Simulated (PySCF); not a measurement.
Ligand exchange on a metal centre used in film growth or etching (Zr OCH3-H). Gas-phase values, no solvent. One relaxed conformer stands for each flexible species; it need not be the lowest. In the def2 sets, heavy atoms carry core potentials. All members: neutral, multiplicity 1. Level: TPSSh-D3(BJ)/def2-TZVP // BP86-D3(BJ)/def2-SVP (PySCF), beside PBE-D3(BJ)/def2-TZVP // BP86-D3(BJ)/def2-SVP (PySCF) at the same geometries. 

```
species          HOMO–LUMO gap, PBE (eV)  HOMO–LUMO gap, TPSSh-D3(BJ) (eV)
---------------  -----------------------  --------------------------------
[Zr(H)4]                            3.69                              5.05
[Zr(OCH3)(H)3]                      3.98                              5.28
[Zr(OCH3)2(H)2]                     3.99                              5.27
[Zr(OCH3)3(H)]                      5.03                              6.24
[Zr(OCH3)4]                         5.47                          withheld
```

**Question.** Fit y = a + b·x, y being the HOMO–LUMO gap at the first level, to the 4 complete rows by least squares, with x = the PBE value in eV. Give a, b and the rms residual, and predict the withheld value.

**Answer.** Means of the 4 rows: x̄ = 4.1725, ȳ = 5.46 eV. Σ(x − x̄)² = 1.0385 and Σ(x − x̄)(y − ȳ) = 0.936, so b = 0.901 and a = ȳ − b·x̄ = 1.701 eV. The rms residual is 0.018 eV. At x = 5.47 the line gives 6.63 eV, outside the range of the fitted rows. The run for [Zr(OCH3)4] gave 6.63 eV, so the line is off by 0.00 eV, within twice the rms residual.

Codes: PySCF.
